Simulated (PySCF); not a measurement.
Isomers of C7H5F2N, one GFN2-xTB conformer each. Single-point energies are computed at PBE0/pcSseg-1 (PySCF, gas phase, no added dispersion term), electronic only.

**Question.** Rank them by PBE0/pcSseg-1 energy, lowest first (kJ/mol).
A. `C#CC1=C(F)C(F)=CN1C`
B. `[CH:1]#[C:2][C@@H:3]1[C@H:4]([C:5]#[N:6])[C@H:7]1[CH:8]([F:9])[F:10]` with C4–C7–C8–F9 37°
C. `[CH2:1]=[N:2][c:3]1[cH:4][cH:5][cH:6][c:7]([F:8])[c:9]1[F:10]` with C1–N2–C3–C4 132°

**Answer.** C (0.0), A (159.9), B (192.3).

As drawn, the lowest has an aromatic ring and a C=N bond, which the highest lacks; the highest has a three-membered ring, a C≡N group and a C≡C bond, which the lowest lacks. GFN2-xTB itself gives, in the same order: 0.0, 69.3, 223.5. Both levels put the same isomer lowest; measured from each level's own lowest isomer, the values differ by up to 90.6 kJ/mol (C#Cc1c(F)c(F)cn1C: 69.3 against 159.9).

**Question.** Which frontier levels, dipoles and rotational constants go with these structures?

**Answer.** 
```
                         SMILES  HOMO (eV, PBE0/pcSseg-1)  LUMO (eV)  dipole (D)       A, B, C (MHz)
                C=Nc1cccc(F)c1F                     -6.86      -1.39        2.09   2157, 1258, 807.6
              C#Cc1c(F)c(F)cn1C                     -6.35      -0.55        4.42   2038, 1174, 748.4
C#C[C@@H]1[C@H](C#N)[C@H]1C(F)F                     -8.16      -0.14        3.82  2041, 898.6, 710.8
```

Run times: 3 timed runs behind this (PBE0/pcSseg-1 NMR shielding; inputs of 15 atoms) took 26 s to 2 min of wall time each, on one thread (processor not recorded).
